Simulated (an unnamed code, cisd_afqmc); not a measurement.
System: CCl, charge 0, doublet. CCl (SMILES [C]Cl, doublet).
B3LYP-D3(BJ)/def2-TZVP minimum from the unnamed code:
```
C
Cl 1 1.6564
```
Charge 0, spin multiplicity 2.

Atomisation energy term by term, kcal/mol (programs: unnamed code, cisd_afqmc). Open shells are spin-unrestricted; no spin-orbit coupling. Correlated methods leave the cores frozen. Rows without X2C or -DK are non-relativistic. AFQMC/CISD: phaseless, guided by CISD from CCSD amplitudes; bars are statistical, one sigma. Outlying blocks are dropped, and bars are widened where a walk drifts. Over all cases where full CI ran beside it in this data, AFQMC minus full CI had a median of +0.1 mEh and passed +0.4 mEh in a tenth of the cases. CBS(X,Y): correlation extrapolated as X^-3, Hartree-Fock from the larger set (Q,5: extrapolated as (X+1)exp(-9√X)). A bracket is a step between two methods taken in the basis named. '+ core + X2C': CCSD(T) terms for core correlation (cc-pwCVTZ, 1s frozen past Ne) and scalar relativity (cc-pVTZ-DK).

| term | basis | kcal/mol |
|---|---|---|
| Hartree-Fock | CBS(cc-pV(Q+d)Z,cc-pV(5+d)Z) | 52.95 |
| CCSD correlation | CBS(cc-pV(Q+d)Z,cc-pV(5+d)Z) | 38.62 |
| (T) | CBS(cc-pV(Q+d)Z,cc-pV(5+d)Z) | 5.77 |
| CCSDT(Q) - CCSD(T) | cc-pV(Q+d)Z | 0.53 |
| CCSDTQ - CCSDT(Q) | cc-pV(D+d)Z | -0.07 |
| core correlation | cc-pwCVTZ | 0.46 |
| scalar relativity | X2C, cc-pVTZ-DK | -0.14 |
| minus zero-point energy | B3LYP-D3(BJ)/def2-TZVP, harmonic | -1.22 |
| sum: D0 |  | 96.9 |

The step beyond CCSD(T) by other levels: CCSDTQ in cc-pV(D+d)Z 0.56; AFQMC/CISD in cc-pV(D+d)Z 0.80 ± 0.23; CCSDT(Q) in cc-pV(D+d)Z 0.63; CCSDT(Q) in cc-pV(T+d)Z 0.55 kcal/mol.
